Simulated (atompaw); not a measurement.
astatine (At): one change to a PAW (atompaw) potential, before and after

atompaw 4.2.0.5 input, output lines left out:

```
At 85
GGA-PBE loggrid 2001 logderivrange -5 5 251
6 6 5 4 0 0
6 1 5
0 0 0
c
c
c
c
c
v
c
c
c
c
v
c
c
v
c
2
2.15 1.70 1.75 2.00
y
3.5
n
y
4.65
n
y
-1.45
n
custom polynom gramschmidtortho besselshape
bessel
2.15
2.15
2.15
2.15
1.15
1.15
```

Change: all radii scaled by about 0.83 (s 1.78, p 1.78, d 0.94 bohr); local potential bessel scheme, radius 1.44 bohr; augmentation besselshape compensation charge, radius 1.40 bohr; PAW radius 1.78 bohr; waves and projectors: custom polynom gramschmidtortho; core correction smooth core density matched at 1.64 bohr.

Cutoffs: the cutoffs (Ry, on a coarse ladder) from which the occupation-weighted sum of valence levels, in a spherical-Bessel basis at the reference potential, stays within 10 and 1 mRy of its value at 400 Ry; they do not see the model core or the augmentation charge, which bear on the density cutoff.

Q: What does the change do?

A: The potential gets harder (90 Ry and 120 Ry → 140 Ry and 230 Ry); the bound ghosts move from s to p, s. A smaller radius makes the pseudo-wave follow the all-electron one further in, where it bends more sharply, so more plane waves are needed.

| quantity | base | changed |
| --- | --- | --- |
| cutoff, loose | 90 Ry | 140 Ry |
| cutoff, tight | 120 Ry | 230 Ry |
| loose cutoff by channel (10 mRy a level) | s 8 Ry, p 10 Ry, d 50 Ry | s 18 Ry, p 21 Ry, d 100 Ry |
| bound ghosts | s | s, p |
| lowest overlap eigenvalue by channel | s 0.05, p 0.19, d 0.96 | s 0.23, p 0.43, d 0.93 |

 A true bound ghost makes a file unfit for plane-wave use even where its test errors are small: the radial tests pick states by their node count and pass the ghost by. The cutoffs see the waves, projectors and local potential, not the compensation charge or the core.

Time and hardware: of two timed runs behind this, the shorter took 0.7 s of wall time and the longer 0.72 s, on one thread (processor not recorded).
